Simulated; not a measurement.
Computed with an electronic-structure code on PBE0-D4/def2-TZVP structures; ΔE is electronic, products minus reactants. CCSD(T)/CBS adds triple-zeta CCSD(T) − MP2 to the extrapolated MP2 energy (def2 sets, frozen cores). This one scheme is used for every species. DFT in def2-TZVPP. One conformer a species, not always the lowest.

Reaction (formal hydrolysis of a C–O bond): `OC(F)O[SiH3]` + H₂O → `OC(O)F` + `O[SiH3]`

Problem. Is it downhill or uphill in electronic energy at CCSD(T)/CBS, and by how much? (An estimate is asked.)

Solution. Computed: Uphill: ΔE = +7.2 kJ/mol.

Problem. What do these levels give: revPBE-D4, ωB97X-V, B2PLYP, LC-ωPBE, SCS-MP2/def2-TZVPP, CCSD/CBS(def2)? (Best estimate.)

Solution. The calculation gave: revPBE-D4 5.4, ωB97X-V 4.2, B2PLYP 2.3, LC-ωPBE 1.3, SCS-MP2/def2-TZVPP 3.9, CCSD/CBS(def2) 6.1 kJ/mol.

Largest T1 diagnostic among the species: 0.012.

The D4 term adds +5.5 kJ/mol with B3LYP and +3.2 kJ/mol with PBE0; it sums over pairs of atoms, weighted by their polarisabilities, and B3LYP, whose exchange is more repulsive, gets the larger term. Leaving LDA and LC-ωPBE aside and taking each functional with its dispersion term where it has one, the values, not all of them listed here, spread over 4.3 kJ/mol, from B2PLYP to BLYP-D4. In def2-TZVPP, CCSD(T) changes the Hartree–Fock value by +6.0 kJ/mol (the triples alone add +1.1 kJ/mol) and MP2 changes it by +6.5 kJ/mol.

B3LYP here is the variant with VWN-RPA as its local correlation; programs differ in this.

Wall times of runs on species here (3 to 10 atoms): revPBE-D4/def2-TZVPP single point (4 runs), 0.2 to 2 s each; PBE0-D4/def2-TZVPP single point (4 runs), 0.2 to 2.8 s each; wB97X-V/def2-TZVPP single point (4 runs), 0.5 to 7 s each; PBE0-D4/def2-TZVP vibrational analysis (4 runs), 0.8 s to 2.2 min each. They ran on 2 to 4 threads of Arm Neoverse V1 (where recorded). Some hosts were shared with other jobs. The program was a development build.
